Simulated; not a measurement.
Results of a calculation; reference values are marked as such.
Ts4+, 113 electrons, occupied as [Rn] 5f14 6d10 7s1 7p2 (not the ground configuration).

Level of theory: non-relativistic Kohn-Sham, PBE, spin-polarised, spherical densities, point nucleus; open shells are filled with parallel spins first (spin-orbit coupling, left out, can overturn this in heavy ions); relativity is left out, which matters for an element this heavy (a radial shooting solver on a logarithmic mesh with Libxc functionals).

Energy parts (hartree):
part                        energy
total                  -45402.5236
kinetic                 45395.6140
electron-nucleus      -107293.2106
Hartree                 17136.6650
exchange-correlation     -641.5921

Orbitals (lengths in bohr, moments of r in powers of bohr):
| orbital | occ. | eigenvalue (hartree) | <r^4> | <r> |
|---|---|---|---|---|
| 1s up | 1 | -6083.025 | 1.243e-07 | 0.01290 |
| 1s down | 1 | -6083.023 | 1.243e-07 | 0.01290 |
| 2s up | 1 | -1109.815 | 0.00001873 | 0.05355 |
| 2s down | 1 | -1109.814 | 0.00001873 | 0.05355 |
| 2p up | 3 | -1082.077 | 0.00001145 | 0.04503 |
| 2p down | 3 | -1082.076 | 0.00001145 | 0.04503 |
| 3s up | 1 | -305.2338 | 0.0005598 | 0.1310 |
| 3s down | 1 | -305.2328 | 0.0005598 | 0.1310 |
| 3p up | 3 | -290.9375 | 0.0004744 | 0.1235 |
| 3p down | 3 | -290.9363 | 0.0004744 | 0.1235 |
| 3d up | 5 | -264.1982 | 0.0002886 | 0.1060 |
| 3d down | 5 | -264.1971 | 0.0002886 | 0.1060 |
| 4s up | 1 | -89.95563 | 0.009152 | 0.2684 |
| 4s down | 1 | -89.95405 | 0.009152 | 0.2684 |
| 4p up | 3 | -82.81524 | 0.008977 | 0.2650 |
| 4p down | 3 | -82.81357 | 0.008977 | 0.2650 |
| 4d up | 5 | -69.36919 | 0.008320 | 0.2555 |
| 4d down | 5 | -69.36758 | 0.008320 | 0.2555 |
| 4f up | 7 | -50.37664 | 0.006427 | 0.2336 |
| 4f down | 7 | -50.37517 | 0.006427 | 0.2336 |
| 5s up | 1 | -24.61049 | 0.1224 | 0.5175 |
| 5s down | 1 | -24.60755 | 0.1223 | 0.5175 |
| 5p up | 3 | -21.39929 | 0.1347 | 0.5274 |
| 5p down | 3 | -21.39618 | 0.1347 | 0.5273 |
| 5d up | 5 | -15.51683 | 0.1673 | 0.5498 |
| 5d down | 5 | -15.51334 | 0.1673 | 0.5497 |
| 5f up | 7 | -7.83030 | 0.2723 | 0.6022 |
| 5f down | 7 | -7.82592 | 0.2720 | 0.6021 |
| 6s up | 1 | -5.91907 | 1.982 | 1.039 |
| 6s down | 1 | -5.90981 | 1.967 | 1.038 |
| 6p up | 3 | -4.75819 | 2.600 | 1.105 |
| 6p down | 3 | -4.74731 | 2.564 | 1.103 |
| 6d up | 5 | -2.83320 | 5.372 | 1.301 |
| 6d down | 5 | -2.81217 | 5.143 | 1.291 |
| 7s up | 1 | -1.75723 | 41.51 | 2.234 |
| 7s down | 0 | -1.66776 | 40.62 | 2.218 |
| 7p up | 2 | -1.43712 | 62.62 | 2.469 |
| 7p down | 0 | -1.34303 | 62.03 | 2.459 |

The highest occupied level is 7p up at -39.106 eV. The configuration is held as typed, so some empty levels lie below it. Spin moment in Bohr magnetons: 3. Virial ratio -V/T = 2.00015.

The run behind this took 0.23 s of wall time on one thread (processor not recorded).
